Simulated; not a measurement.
All-electron atom: Re3+ in [Kr] 4d10 4f14 5s2 5p5.5 5d4 6s0.5 (fractional occupations, a model configuration). Method: scalar-relativistic Kohn-Sham, exchange-only LDA, spin-polarised, spherical densities, point nucleus; open shells are filled with parallel spins first (spin-orbit coupling, left out, can overturn this in heavy ions); computed with a radial shooting solver on a logarithmic mesh with Libxc functionals.

Unscreened Slater integrals over Kohn-Sham orbitals (cm^-1). They are taken over the spin-up orbitals.

integral    value
F0(6s,6s)   79963
F0(6s,5d)   91761
G2(6s,5d)   24345
F0(6s,4f)  104470
G3(6s,4f)  3838.3
F0(6s,5p)   97428
G1(6s,5p)  8850.3
F0(5d,5d)  119940
F2(5d,5d)   62956
F4(5d,5d)   41794
F0(5d,4f)  153990
F2(5d,4f)   36452
F4(5d,4f)   17201
G1(5d,4f)   13554
G3(5d,4f)   12078
G5(5d,4f)  9481.7
F0(5d,5p)  136720
F2(5d,5p)   67477
G1(5d,5p)   80447
G3(5d,5p)   49801
F0(4f,4f)  347590
F2(4f,4f)  168780
F4(4f,4f)  106640
F6(4f,4f)   76931
F0(4f,5p)  202360
F2(4f,5p)   64525
G2(4f,5p)   27674
G4(4f,5p)   22563
F0(5p,5p)  165350
F2(5p,5p)   89263

Derived for the open shells (J is the average intra-shell exchange parameter used in DFT+U). 5p: J = F2/5 = 17850 cm^-1. 5d: Racah B = F2/49 - 5 F4/441 = 810.9 cm^-1, C = 35 F4/441 = 3317 cm^-1, C/B = 4.09, F4/F2 = 0.664, J = (F2 + F4)/14 = 7482 cm^-1.

Time and hardware: the calculation behind this took 0.24 s of wall time on one thread (processor not recorded).
